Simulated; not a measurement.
Q: Charge is removed step by step from the 3d (averaged over the sub-levels emptied) level of I26+, starting from [Ar] 3d9. Calculated with a radial shooting solver on a logarithmic mesh with Libxc functionals: Dirac Kohn-Sham, PBE, spin-unpolarised, spherical densities, point nucleus; open shells are shared between the two j in proportion to 2j + 1. At the starting occupation the eigenvalue is -1442.5 eV. Estimate the energy to remove one whole electron from this level, the eigenvalue at the end, and how far E(n) bends from a straight line.

A: Delta-SCF 1482.5 eV; final eigenvalue -1522.8 eV; the deviation from the straight line is -10.033 eV at 0.5 electron removed, the largest on the grid computed. Slater's transition state (half an electron removed) gives 1482.5 eV. Integrating minus the eigenvalue over the occupation (Janak's theorem) gives 1482.5 eV. The mean slope of the eigenvalue, de/dn, is 80.3 eV per electron. Ionisation energy of I26+ in the NIST Atomic Spectra Database: 1472 eV (theoretical).

Beside tabulated values, note that spin-unpolarised runs miss the spin-polarisation part of the exchange energy of open shells.

Run times: 11 timed runs behind this needed 0.07 s of wall time each, on one thread (processor not recorded).
